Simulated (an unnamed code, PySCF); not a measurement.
Gas-phase reaction in SMILES: [CH-](C)N -> [CH2-]CN
Geometries: B3LYP-D3(BJ)/def2-TZVP minima from the unnamed code, one conformer each, not searched for the lowest.

Quantity: isomerisation energy (enthalpy at 298 K, with B3LYP-D3(BJ) rigid-rotor harmonic-oscillator terms), in eV. Cores are frozen in the correlated levels unless marked. Spin-orbit coupling is left out. No relativistic terms. Anions need diffuse functions: def2-D sets add few; the other sets have none. 

```json
[
 {"level": "HF-D4/def2-TZVPD", "program": "PySCF + dftd4", "isomerisation energy (eV)": "-0.25"},
 {"level": "PBE-D3(BJ)/def2-TZVPD", "program": "unnamed code + dftd3", "isomerisation energy (eV)": "-0.26"},
 {"level": "revPBE-D4/def2-TZVPD", "program": "unnamed code + dftd4", "isomerisation energy (eV)": "-0.25"},
 {"level": "r2SCAN/def2-TZVPD", "program": "unnamed code", "isomerisation energy (eV)": "-0.26"},
 {"level": "B97M-V/def2-TZVPD", "program": "unnamed code", "isomerisation energy (eV)": "[?]"},
 {"level": "PBE0/STO-3G", "program": "unnamed code", "isomerisation energy (eV)": "[?]"},
 {"level": "PBE0/6-31G*", "program": "unnamed code", "isomerisation energy (eV)": "[?]"},
 {"level": "PBE0-D4/def2-TZVPD", "program": "unnamed code + dftd4", "isomerisation energy (eV)": "-0.26"},
 {"level": "BHLYP/def2-TZVPD", "program": "unnamed code", "isomerisation energy (eV)": "-0.26"},
 {"level": "TPSSh-D4/def2-TZVPD", "program": "PySCF + dftd4", "isomerisation energy (eV)": "-0.25"},
 {"level": "r2SCAN0/def2-TZVPD", "program": "unnamed code", "isomerisation energy (eV)": "-0.26"},
 {"level": "HSE06-D3(BJ)/def2-TZVPD", "program": "unnamed code + dftd3", "isomerisation energy (eV)": "-0.26"},
 {"level": "B2PLYP/def2-TZVPD", "program": "unnamed code", "isomerisation energy (eV)": "[?]"},
 {"level": "RPA@PBE/cc-pVTZ", "program": "unnamed code", "isomerisation energy (eV)": "-0.26"},
 {"level": "SCS-MP2/6-31G", "program": "unnamed code", "isomerisation energy (eV)": "[?]"}
]
```

Task: Some entries are withheld; supply them.

Result: 
- B97M-V/def2-TZVPD, isomerisation energy (eV): -0.24
- PBE0/STO-3G, isomerisation energy (eV): -0.04
- PBE0/6-31G*, isomerisation energy (eV): -0.19
- B2PLYP/def2-TZVPD, isomerisation energy (eV): -0.28
- SCS-MP2/6-31G, isomerisation energy (eV): -0.23
